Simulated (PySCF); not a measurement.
C8H10N2.
Atom-mapped SMILES: `[CH2:1]=[CH:2][c:3]1[cH:4][cH:5][n:6][n:7]1[CH:8]1[CH2:9][CH2:10]1` (hydrogens: H11, H12 on C1; H13 on C2; H14 on C4; H15 on C5; H16 on C8; H17, H18 on C9; H19, H20 on C10)

The same species was optimised twice, with GFN2-xTB and with PBE0-D3(BJ)/def2-SVP (PySCF), and the same property calculations (PySCF, gas phase) were run on both structures.

```csv
coordinate,GFN2-xTB,PBE0-D3(BJ)/def2-SVP,change
C2–C3 (Å),1.441,1.452,+0.011
C4–C5 (Å),1.395,1.405,+0.010
C1=C2 (Å),1.329,1.339,+0.010
N7–C8 (Å),1.421,1.430,+0.009
C3–N7 (Å),1.362,1.369,+0.007
C8–C9 (Å),1.496,1.490,-0.006
C5–N6 (Å),1.321,1.327,+0.006
N6–N7 (Å),1.328,1.331,+0.003
C3–C4 (Å),1.389,1.391,+0.002
C8–C10 (Å),1.505,1.504,-0.001
C9–C10 (Å),1.497,1.497,0.000
C5–N6–N7 (°),106.2,105.4,-0.8
C1–C2–C3 (°),124.6,125.3,+0.7
C3–N7–N6 (°),112.1,112.8,+0.7
C4–C5–N6 (°),111.0,111.6,+0.6
C3–N7–C8 (°),126.9,126.4,-0.5
C2–C3–C4 (°),131.7,132.2,+0.5
N7–C8–C9 (°),118.0,117.7,-0.3
C3–C4–C5 (°),105.0,104.7,-0.3
C1–C2–C3–C4 (°),1,-7,-8
N6–N7–C8–C9 (°),-26,-37,-11
```

Rotational constants: A = 2078, B = 1218, C = 807.5 MHz (GFN2-xTB) against A = 1999, B = 1245, C = 803.1 MHz (PBE0-D3(BJ)/def2-SVP). Point groups within 0.08 Å: C1 and C1.

On the GFN2-xTB structure: HOMO (eV) -6.41 [PBE0/pcSseg-1]; LUMO (eV) -0.90 [PBE0/pcSseg-1]; dipole (D) 2.01 [PBE0/pcSseg-1]; GIAO shielding of C1 (ppm) 67.3 [PBE0/pcSseg-1]; GIAO shielding of C2 (ppm) 56.2 [PBE0/pcSseg-1]; GIAO shielding of C3 (ppm) 40.3 [PBE0/pcSseg-1]; GIAO shielding of C4 (ppm) 77.9 [PBE0/pcSseg-1]; GIAO shielding of C5 (ppm) 45.7 [PBE0/pcSseg-1]; GIAO shielding of N6 (ppm) -77.7 [PBE0/pcSseg-1]; GIAO shielding of N7 (ppm) 31.9 [PBE0/pcSseg-1]; GIAO shielding of C8 (ppm) 156.3 [PBE0/pcSseg-1].

What do these properties become on the PBE0-D3(BJ)/def2-SVP structure?

```
                                    property          level  on GFN2-xTB  on PBE0-D3(BJ)/def2-SVP  change
                                   HOMO (eV)  PBE0/pcSseg-1        -6.41                    -6.45   -0.04
                                   LUMO (eV)  PBE0/pcSseg-1        -0.90                    -0.94   -0.04
                                  dipole (D)  PBE0/pcSseg-1         2.01                     2.05   +0.04
energy, GFN2-xTB geometry as zero (kcal/mol)  PBE0/pcSseg-1          0.0                     -0.8    -0.8
                  GIAO shielding of C1 (ppm)  PBE0/pcSseg-1         67.3                     64.1    -3.2
                  GIAO shielding of C2 (ppm)  PBE0/pcSseg-1         56.2                     53.4    -2.8
                  GIAO shielding of C3 (ppm)  PBE0/pcSseg-1         40.3                     38.5    -1.8
                  GIAO shielding of C4 (ppm)  PBE0/pcSseg-1         77.9                     76.5    -1.4
                  GIAO shielding of C5 (ppm)  PBE0/pcSseg-1         45.7                     43.2    -2.5
                  GIAO shielding of N6 (ppm)  PBE0/pcSseg-1        -77.7                    -80.8    -3.1
                  GIAO shielding of N7 (ppm)  PBE0/pcSseg-1         31.9                     28.0    -3.9
                  GIAO shielding of C8 (ppm)  PBE0/pcSseg-1        156.3                    154.6    -1.7
```

The heavy atoms differ by 0.076 Å rms after alignment. Among bonds between heavy atoms C1=C2, C2–C3 and C4–C5 change most and about equally (+0.010 to +0.011 Å). Changes are differences of the printed values. Neither structure is proved a minimum here.

Conformer computed: `[CH2:1]=[CH:2][c:3]1[cH:4][cH:5][n:6][n:7]1[CH:8]1[CH2:9][CH2:10]1`: C1–C2–C3–C4 -7°, N6–N7–C8–C9 -37°.

Wall-clock times with 20 atoms in the input: PBE0/pcSseg-1 NMR shielding (2 runs), 42 to 49 s each; PBE0-D3(BJ)/def2-SVP geometry optimisation, 4 min. They ran on one thread of Arm Neoverse V1. Each time covers all that its run computed. The hosts were shared with other jobs, which can slow a run.
